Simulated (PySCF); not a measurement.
Isomers of C5H12N2, one GFN2-xTB conformer each. Single-point energies are computed at PBE0/pcSseg-1 (PySCF, gas phase, no added dispersion term), electronic only.

```
           SMILES  GFN2-xTB relative energy (kcal/mol)
     CN/N=C/C(C)C                                 19.9
       C=CN(C)NCC                                 32.2
      CNN(C)C1CC1                                 33.5
     CN(C)/C=C\CN                                 25.5
      CN(N)C1CCC1                                 28.1
    C[C@H]1CCCNN1                                  9.5
C/N=C\[C@@H](C)NC                                 19.4
  C[C@@]1(N)CCNC1                                  0.0
        CN1CCCN1C                                  7.2
```

Conformers: `[CH3:1][NH:2]/[N:3]=[CH:4]/[CH:5]([CH3:6])[CH3:7]` with C1–N2–N3–C4 159°, N3–C4–C5–C6 128°; `[CH2:1]=[CH:2][N:3]([CH3:4])[NH:5][CH2:6][CH3:7]` with C1–C2–N3–C4 159°, C2–N3–N5–C6 -90°, N3–N5–C6–C7 -179°; `[CH3:1][NH:2][N:3]([CH3:4])[CH:5]1[CH2:6][CH2:7]1` with C1–N2–N3–C4 -154°, N2–N3–C5–C6 -91°; `[CH3:1][N:2]([CH3:3])/[CH:4]=[CH:5]\[CH2:6][NH2:7]` with C4–C5–C6–N7 90°, C5–C6–N7–H -56° and 60°; `[CH3:1][N:2]([NH2:3])[CH:4]1[CH2:5][CH2:6][CH2:7]1` with C1–N2–N3–H -163° and 78°, C1–N2–C4–C5 171°, N2–C4–C5–C6 -132°, C4–C5–C6–C7 14°, C5–C6–C7–C4 -14°, N2–C4–C7–C6 131°; `[CH3:1][C@H:2]1[CH2:3][CH2:4][CH2:5][NH:6][NH:7]1` with C1–C2–C3–C4 176°, C2–C3–C4–C5 -53°, C3–C4–C5–N6 54°, C4–C5–N6–N7 -59°; `[CH3:1]/[N:2]=[CH:3]\[C@@H:4]([CH3:5])[NH:6][CH3:7]` with N2–C3–C4–C5 88°, C3–C4–N6–C7 73°; `[CH3:1][C@@:2]1([NH2:3])[CH2:4][CH2:5][NH:6][CH2:7]1` with C1–C2–N3–H -63° and 56°, C1–C2–C4–C5 122°, C2–C4–C5–N6 -26°, C4–C5–N6–C7 39°, C5–N6–C7–C2 -37°; `[CH3:1][N:2]1[CH2:3][CH2:4][CH2:5][N:6]1[CH3:7]` with C1–N2–C3–C4 96°, N2–C3–C4–C5 7°, C3–C4–C5–N6 13°, C4–C5–N6–C7 92°.

**Question.** What does PBE0/pcSseg-1 give for the same structures?

**Answer.** 
| SMILES | PBE0/pcSseg-1 E (Eh) | PBE0/pcSseg-1 (kcal/mol) | GFN2-xTB (kcal/mol) | point group |
| --- | --- | --- | --- | --- |
| C[C@@]1(N)CCNC1 | -306.84461 | 0.0 | 0.0 | C1 |
| C[C@H]1CCCNN1 | -306.82495 | 12.3 | 9.5 | C1 |
| C/N=C\[C@@H](C)NC | -306.81330 | 19.6 | 19.4 | C1 |
| CN/N=C/C(C)C | -306.80941 | 22.1 | 19.9 | C1 |
| CN(C)/C=C\CN | -306.80772 | 23.1 | 25.5 | C1 |
| CN1CCCN1C | -306.80228 | 26.6 | 7.2 | near C2 |
| C=CN(C)NCC | -306.78865 | 35.1 | 32.2 | C1 |
| CN(N)C1CCC1 | -306.78626 | 36.6 | 28.1 | C1 |
| CNN(C)C1CC1 | -306.77461 | 43.9 | 33.5 | C1 |

Both levels put the same isomer lowest; measured from each level's own lowest isomer, the values differ by up to 19.4 kcal/mol (CN1CCCN1C: 7.2 against 26.6). As drawn, the highest has a three-membered ring and an N–N linkage, which the lowest lacks. Neighbours under 2.5 kcal/mol apart (C/N=C\[C@@H](C)NC and CN/N=C/C(C)C; CN/N=C/C(C)C and CN(C)/C=C\CN; C=CN(C)NCC and CN(N)C1CCC1) can change places with a better method, another conformer or zero-point energy.

**Question.** Which frontier levels, dipoles and rotational constants go with these structures?

**Answer.** 
```tsv
SMILES	HOMO (eV, PBE0/pcSseg-1)	LUMO (eV)	dipole (D)	A, B, C (MHz)
C[C@@]1(N)CCNC1	-6.44	1.18	2.30	4014, 2251, 2129
C[C@H]1CCCNN1	-6.22	1.36	1.78	4514, 2339, 1698
C/N=C\[C@@H](C)NC	-6.41	0.20	2.73	3830, 1718, 1368
CN/N=C/C(C)C	-5.93	0.62	1.55	6693, 1112, 1028
CN(C)/C=C\CN	-5.40	0.91	2.40	5324, 1464, 1257
CN1CCCN1C	-6.12	1.22	1.38	3331, 2905, 2171
C=CN(C)NCC	-5.62	0.98	0.54	3742, 1794, 1306
CN(N)C1CCC1	-6.30	1.33	1.56	5018, 1953, 1516
CNN(C)C1CC1	-6.34	1.54	1.29	3668, 2265, 1542
```

Cost: 9 timed runs behind this (PBE0/pcSseg-1 NMR shielding; inputs of 19 atoms) took 18 to 78 s of wall time each (median 32 s), on one thread of various Arm Neoverse and Intel Xeon processors (where recorded). Some hosts were shared with other jobs, which can slow a run.
